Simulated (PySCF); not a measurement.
PySCF input for CaCl₂, SMILES [Cl][Ca][Cl], B3LYP/def2-TZVPD. Coordinates come from a B3LYP-D3(BJ)/def2-TZVP optimisation. The isomer is the one that the SMILES or the coordinates give; other isomers of the formula were not compared.

```python
import numpy as np
from pyscf import gto, scf, dft, lo
from pyscf.data import radii
from pyscf.prop.polarizability import rks as pol

mol = gto.M(
    atom='''
    Ca    0.00000000    0.00000000    0.00000000
    Cl    0.00000000    0.00000000   -2.46963082
    Cl    0.00000000    0.00000000    2.46963082
    ''',
    basis='def2-TZVPD',
    charge=0,
    spin=0,
    symmetry=True,
    symmetry_subgroup='D2h',
    max_memory=1600,
    verbose=4,
)
mf = dft.RKS(mol, xc='b3lyp').density_fit(auxbasis='def2-universal-jkfit')
mf.grids.level = 3
mf.conv_tol = 1e-10
mf.max_cycle = 100
mf.kernel()
mf.analyze()

# [left out here: the lines that compute and print the populations, bond orders and multipoles]
```

Program output:

```
PySCF version 2.14.0

[INPUT] verbose = 4
[INPUT] num. atoms = 3
[INPUT] num. electrons = 54
[INPUT] charge = 0
[INPUT] spin (= nelec alpha-beta = 2S) = 0
[INPUT] symmetry True subgroup D2h
[INPUT] Mole.unit = angstrom
[INPUT] Symbol           X                Y                Z      unit          X                Y                Z       unit  Magmom
[INPUT]  1 Ca     0.000000000000   0.000000000000   0.000000000000 AA    0.000000000000   0.000000000000   0.000000000000 Bohr   0.0
[INPUT]  2 Cl     0.000000000000   0.000000000000  -2.469630820000 AA    0.000000000000   0.000000000000  -4.666925878585 Bohr   0.0
[INPUT]  3 Cl     0.000000000000   0.000000000000   2.469630820000 AA    0.000000000000   0.000000000000   4.666925878585 Bohr   0.0

nuclear repulsion = 176.668758289767
point group symmetry = Dooh, use subgroup D2h
symmetry origin: [0. 0. 0.]
symmetry axis x: [1. 0. 0.]
symmetry axis y: [0. 1. 0.]
symmetry axis z: [0. 0. 1.]
num. orbitals of irrep Ag = 32
num. orbitals of irrep B1g = 7
num. orbitals of irrep B2g = 14
num. orbitals of irrep B3g = 14
num. orbitals of irrep Au = 4
num. orbitals of irrep B1u = 25
num. orbitals of irrep B2u = 16
num. orbitals of irrep B3u = 16
number of shells = 46
number of NR pGTOs = 217
number of NR cGTOs = 128
basis = def2-TZVPD
ecp = {}


[settings echo left out]
init E= -1598.12585966664
HOMO (B2u) = -0.387886062569368  LUMO (Ag) = -0.124577525978577  gap/eV = 7.16499
cycle= 1 E= -1598.16988652281  delta_E= -0.044  |g|= 0.456  |ddm|= 1.93
HOMO (B3u) = -0.220027585710136  LUMO (Ag) = -0.106793593410817  gap/eV = 3.08125
cycle= 2 E= -1598.09558512344  delta_E= 0.0743  |g|= 0.742  |ddm|= 1.17
HOMO (B2u) = -0.28748471901314  LUMO (Ag) = -0.0866421824603059  gap/eV = 5.46520
cycle= 3 E= -1598.24177333767  delta_E= -0.146  |g|= 0.0624  |ddm|= 0.66
HOMO (B2u) = -0.296160166374412  LUMO (Ag) = -0.0950820062837039  gap/eV = 5.47162
cycle= 4 E= -1598.24257881166  delta_E= -0.000805  |g|= 0.0272  |ddm|= 0.0641
HOMO (B2u) = -0.296315214841467  LUMO (Ag) = -0.0925295605221095  gap/eV = 5.54529
cycle= 5 E= -1598.24280088469  delta_E= -0.000222  |g|= 0.00198  |ddm|= 0.0213
HOMO (B2u) = -0.296399871784043  LUMO (Ag) = -0.0923176350055037  gap/eV = 5.55336
cycle= 6 E= -1598.24280173151  delta_E= -8.47e-07  |g|= 0.000567  |ddm|= 0.00295
HOMO (B2u) = -0.296442613024867  LUMO (Ag) = -0.0923179716120188  gap/eV = 5.55451
cycle= 7 E= -1598.2428018015  delta_E= -7e-08  |g|= 3.85e-05  |ddm|= 0.00067
HOMO (B3u) = -0.296446192690283  LUMO (Ag) = -0.0923226441812908  gap/eV = 5.55448
cycle= 8 E= -1598.24280180236  delta_E= -8.69e-10  |g|= 8.3e-06  |ddm|= 9.82e-05
HOMO (B2u) = -0.296444835590194  LUMO (Ag) = -0.0923216492515486  gap/eV = 5.55447
cycle= 9 E= -1598.24280180239  delta_E= -2.64e-11  |g|= 4.82e-07  |ddm|= 1.51e-05
HOMO (B3u) = -0.296444775595777  LUMO (Ag) = -0.092321795298286  gap/eV = 5.55447
Extra cycle  E= -1598.24280180239  delta_E= 1.59e-12  |g|= 7.04e-07  |ddm|= 1.14e-06
converged SCF energy = -1598.24280180239
**** SCF Summaries ****
Total Energy =                       -1598.242801802389295
Nuclear Repulsion Energy =             176.668758289767396
One-electron Energy =                -2553.232490519935254
Two-electron Energy =                  778.320930427778649
Two-electron Coulomb Energy =          871.149908757284038
DFT Exchange-Correlation Energy =      -92.828978329505418
HOMO-LUMO gap [eV] =                     5.554469212427884
Wave-function symmetry = Ag
occupancy for each irrep:     Ag  B1g  B2g  B3g   Au  B1u  B2u  B3u
                               8    0    2    2    0    7    4    4
**** MO energy ****
MO #1 (Ag #1), energy= -145.404052938615 occ= 2
MO #2 (Ag #2), energy= -101.469204822124 occ= 2
MO #3 (B1u #1), energy= -101.469201239752 occ= 2
MO #4 (Ag #3), energy= -15.4472077670097 occ= 2
MO #5 (B2u #1), energy= -12.5800968669018 occ= 2
MO #6 (B3u #1), energy= -12.5800968669018 occ= 2
MO #7 (B1u #2), energy= -12.5777162678283 occ= 2
MO #8 (Ag #4), energy= -9.40254382710269 occ= 2
MO #9 (B1u #3), energy= -9.40253613382021 occ= 2
MO #10 (B1u #4), energy= -7.15844082976679 occ= 2
MO #11 (Ag #5), energy= -7.15843701434914 occ= 2
MO #12 (B2g #1), energy= -7.15821729231296 occ= 2
MO #13 (B3g #1), energy= -7.15821729231296 occ= 2
MO #14 (B2u #2), energy= -7.15821235944682 occ= 2
MO #15 (B3u #2), energy= -7.15821235944682 occ= 2
MO #16 (Ag #6), energy= -1.82732952400915 occ= 2
MO #17 (B2u #3), energy= -1.10817442221217 occ= 2
MO #18 (B3u #3), energy= -1.10817442221218 occ= 2
MO #19 (B1u #5), energy= -1.10011395110376 occ= 2
MO #20 (Ag #7), energy= -0.761759613760358 occ= 2
MO #21 (B1u #6), energy= -0.752901691659922 occ= 2
MO #22 (Ag #8), energy= -0.333395480404256 occ= 2
MO #23 (B2g #2), energy= -0.301976290134787 occ= 2
MO #24 (B3g #2), energy= -0.301976290134794 occ= 2
MO #25 (B1u #7), energy= -0.301533099492627 occ= 2
MO #26 (B2u #4), energy= -0.296444775595781 occ= 2
MO #27 (B3u #4), energy= -0.296444775595777 occ= 2
[...]
MO #75 (B3u #10), energy= 0.662076227003896 occ= 0
MO #76 (B2g #8), energy= 0.703213825643161 occ= 0
MO #77 (B3g #8), energy= 0.703213825643154 occ= 0
MO #78 (Ag #21), energy= 0.732076910944112 occ= 0
MO #79 (B1u #16), energy= 0.778173524139888 occ= 0
MO #80 (B2u #11), energy= 0.848152065702381 occ= 0
MO #81 (B3u #11), energy= 0.848152065702358 occ= 0
MO #82 (B1u #17), energy= 0.920026035381682 occ= 0
MO #83 (Ag #22), energy= 1.03982909393202 occ= 0
MO #84 (B1u #18), energy= 1.1774098880364 occ= 0
MO #85 (B1g #5), energy= 1.28143495358544 occ= 0
MO #86 (Ag #23), energy= 1.28143658029148 occ= 0
MO #87 (B2g #9), energy= 1.30354765758932 occ= 0
MO #88 (B3g #9), energy= 1.30354765758932 occ= 0
MO #89 (Ag #24), energy= 1.41180679906063 occ= 0
MO #90 (Ag #25), energy= 1.68130404346079 occ= 0
MO #91 (B1u #19), energy= 1.92185615396101 occ= 0
MO #92 (Au #3), energy= 1.9218599758468 occ= 0
MO #93 (Ag #26), energy= 1.93583998760347 occ= 0
MO #94 (B1g #6), energy= 1.93584348377809 occ= 0
MO #95 (B2u #12), energy= 1.9586870086797 occ= 0
MO #96 (B3u #12), energy= 1.9586870086797 occ= 0
MO #97 (B2g #10), energy= 1.98663289118126 occ= 0
MO #98 (B3g #10), energy= 1.98663289118126 occ= 0
MO #99 (B1u #20), energy= 2.02060235332992 occ= 0
MO #100 (Ag #27), energy= 2.0387027576949 occ= 0
MO #101 (B1u #21), energy= 2.10742107151166 occ= 0
MO #102 (Au #4), energy= 2.10742217208551 occ= 0
MO #103 (Ag #28), energy= 2.11418066834172 occ= 0
MO #104 (B1g #7), energy= 2.11418201916614 occ= 0
MO #105 (B2u #13), energy= 2.11749221439181 occ= 0
MO #106 (B3u #13), energy= 2.11749221439181 occ= 0
MO #107 (B2g #11), energy= 2.11749234507978 occ= 0
MO #108 (B3g #11), energy= 2.11749234507978 occ= 0
MO #109 (B2u #14), energy= 2.11896712499265 occ= 0
MO #110 (B3u #14), energy= 2.11896712499264 occ= 0
MO #111 (B2g #12), energy= 2.17872671678863 occ= 0
MO #112 (B3g #12), energy= 2.17872671678863 occ= 0
MO #113 (B1u #22), energy= 2.29722928381947 occ= 0
MO #114 (B2u #15), energy= 2.33294399469465 occ= 0
MO #115 (B3u #15), energy= 2.33294399469461 occ= 0
MO #116 (B2g #13), energy= 2.43393473320219 occ= 0
MO #117 (B3g #13), energy= 2.43393473320224 occ= 0
MO #118 (Ag #29), energy= 2.4890042087945 occ= 0
MO #119 (B1u #23), energy= 2.6061794112641 occ= 0
MO #120 (Ag #30), energy= 2.63752679905476 occ= 0
MO #121 (B2u #16), energy= 10.7824235022721 occ= 0
MO #122 (B3u #16), energy= 10.7824235022721 occ= 0
MO #123 (B2g #14), energy= 10.8526385677193 occ= 0
MO #124 (B3g #14), energy= 10.8526385677192 occ= 0
MO #125 (Ag #31), energy= 10.9436180995497 occ= 0
MO #126 (B1u #24), energy= 10.9998987233325 occ= 0
MO #127 (B1u #25), energy= 24.8324213186356 occ= 0
MO #128 (Ag #32), energy= 25.1144777909453 occ= 0
 ** Mulliken pop on meta-lowdin orthogonal AOs  **
 ** Mulliken pop  **
pop of  0 Ca 1s           2.00000
pop of  0 Ca 2s           1.99983
pop of  0 Ca 3s           1.99961
pop of  0 Ca 4s           0.16941
pop of  0 Ca 5s           0.00209
pop of  0 Ca 6s           0.00064
pop of  0 Ca 2px          1.99997
pop of  0 Ca 2py          1.99997
pop of  0 Ca 2pz          1.99996
pop of  0 Ca 3px          1.99984
pop of  0 Ca 3py          1.99984
pop of  0 Ca 3pz          1.99972
pop of  0 Ca 4px          0.00643
pop of  0 Ca 4py          0.00643
pop of  0 Ca 4pz          0.00284
pop of  0 Ca 5px          0.00119
pop of  0 Ca 5py          0.00119
pop of  0 Ca 5pz          0.00318
pop of  0 Ca 6px          0.00040
pop of  0 Ca 6py          0.00040
pop of  0 Ca 6pz          0.00006
pop of  0 Ca 3dxy         0.00000
pop of  0 Ca 3dyz         0.03164
pop of  0 Ca 3dz^2        0.05607
pop of  0 Ca 3dxz         0.03164
pop of  0 Ca 3dx2-y2      0.00000
pop of  0 Ca 4dxy         0.00000
pop of  0 Ca 4dyz         0.01179
pop of  0 Ca 4dz^2        0.00219
pop of  0 Ca 4dxz         0.01179
pop of  0 Ca 4dx2-y2      0.00000
pop of  0 Ca 5dxy         0.00000
pop of  0 Ca 5dyz         0.00091
pop of  0 Ca 5dz^2        0.00312
pop of  0 Ca 5dxz         0.00091
pop of  0 Ca 5dx2-y2      0.00000
pop of  1 Cl 1s           1.99999
pop of  1 Cl 2s           1.99969
pop of  1 Cl 3s           1.95593
pop of  1 Cl 4s           0.00180
pop of  1 Cl 5s           0.00053
pop of  1 Cl 6s           0.00044
pop of  1 Cl 2px          1.99991
pop of  1 Cl 2py          1.99991
pop of  1 Cl 2pz          1.99991
pop of  1 Cl 3px          1.95850
pop of  1 Cl 3py          1.95850
pop of  1 Cl 3pz          1.91116
pop of  1 Cl 4px          0.00648
pop of  1 Cl 4py          0.00648
pop of  1 Cl 4pz          0.00190
pop of  1 Cl 5px          0.00024
pop of  1 Cl 5py          0.00024
pop of  1 Cl 5pz          0.00100
pop of  1 Cl 6px          0.00039
pop of  1 Cl 6py          0.00039
pop of  1 Cl 6pz          0.00080
pop of  1 Cl 7px          0.00009
pop of  1 Cl 7py          0.00009
pop of  1 Cl 7pz          0.00011
pop of  1 Cl 3dxy         0.00000
pop of  1 Cl 3dyz         0.00457
pop of  1 Cl 3dz^2        0.00594
pop of  1 Cl 3dxz         0.00457
pop of  1 Cl 3dx2-y2      0.00000
pop of  1 Cl 4dxy         0.00000
pop of  1 Cl 4dyz         0.00270
pop of  1 Cl 4dz^2        0.00104
pop of  1 Cl 4dxz         0.00270
pop of  1 Cl 4dx2-y2      0.00000
pop of  1 Cl 5dxy         0.00000
pop of  1 Cl 5dyz         0.00089
pop of  1 Cl 5dz^2        0.00016
pop of  1 Cl 5dxz         0.00089
pop of  1 Cl 5dx2-y2      0.00000
pop of  1 Cl 4f-3         0.00000
pop of  1 Cl 4f-2         0.00000
pop of  1 Cl 4f-1         0.00014
pop of  1 Cl 4f+0         0.00024
pop of  1 Cl 4f+1         0.00014
pop of  1 Cl 4f+2         0.00000
pop of  1 Cl 4f+3         0.00000
pop of  2 Cl 1s           1.99999
pop of  2 Cl 2s           1.99969
pop of  2 Cl 3s           1.95593
pop of  2 Cl 4s           0.00180
pop of  2 Cl 5s           0.00053
pop of  2 Cl 6s           0.00044
pop of  2 Cl 2px          1.99991
pop of  2 Cl 2py          1.99991
pop of  2 Cl 2pz          1.99991
pop of  2 Cl 3px          1.95850
pop of  2 Cl 3py          1.95850
pop of  2 Cl 3pz          1.91116
pop of  2 Cl 4px          0.00648
pop of  2 Cl 4py          0.00648
pop of  2 Cl 4pz          0.00190
pop of  2 Cl 5px          0.00024
pop of  2 Cl 5py          0.00024
pop of  2 Cl 5pz          0.00100
pop of  2 Cl 6px          0.00039
pop of  2 Cl 6py          0.00039
pop of  2 Cl 6pz          0.00080
pop of  2 Cl 7px          0.00009
pop of  2 Cl 7py          0.00009
pop of  2 Cl 7pz          0.00011
pop of  2 Cl 3dxy         0.00000
pop of  2 Cl 3dyz         0.00457
pop of  2 Cl 3dz^2        0.00594
pop of  2 Cl 3dxz         0.00457
pop of  2 Cl 3dx2-y2      0.00000
pop of  2 Cl 4dxy         0.00000
pop of  2 Cl 4dyz         0.00270
pop of  2 Cl 4dz^2        0.00104
pop of  2 Cl 4dxz         0.00270
pop of  2 Cl 4dx2-y2      0.00000
pop of  2 Cl 5dxy         0.00000
pop of  2 Cl 5dyz         0.00089
pop of  2 Cl 5dz^2        0.00016
pop of  2 Cl 5dxz         0.00089
pop of  2 Cl 5dx2-y2      0.00000
pop of  2 Cl 4f-3         0.00000
pop of  2 Cl 4f-2         0.00000
pop of  2 Cl 4f-1         0.00014
pop of  2 Cl 4f+0         0.00024
pop of  2 Cl 4f+1         0.00014
pop of  2 Cl 4f+2         0.00000
pop of  2 Cl 4f+3         0.00000
 [note: PySCF takes these on meta-Lowdin orbitals]
 ** Mulliken atomic charges  **
charge of    0Ca =      1.65696
charge of    1Cl =     -0.82848
charge of    2Cl =     -0.82848
Dipole moment(X, Y, Z, Debye):  0.00000,  0.00000, -0.00000
Mulliken charges [ 1.3573 -0.6786 -0.6786] spin [0. 0. 0.]
lowdin charges [ 0.8662 -0.4331 -0.4331] spin [0. 0. 0.]
meta_lowdin charges [ 1.657  -0.8285 -0.8285] spin [0. 0. 0.]
IAO charges [ 1.8226 -0.9113 -0.9113] spin [0. 0. 0.]
bond order Ca1-Cl2: Mayer 0.536, Wiberg (Lowdin) 1.380
bond order Ca1-Cl3: Mayer 0.536, Wiberg (Lowdin) 1.380
dipole / D [ 0.  0. -0.] traceless quadrupole (Buckingham) / D A [[ 15.306    0.       0.    ]
 [  0.      15.306    0.    ]
 [  0.       0.     -30.6119]]
ESP charges [ 1.0662 -0.5331 -0.5331]
Isotropic polarizability 58.2917216173
Polarizability anisotropy 26.9145874562
```

The run converged.

Cost: roughly 16 core-seconds.
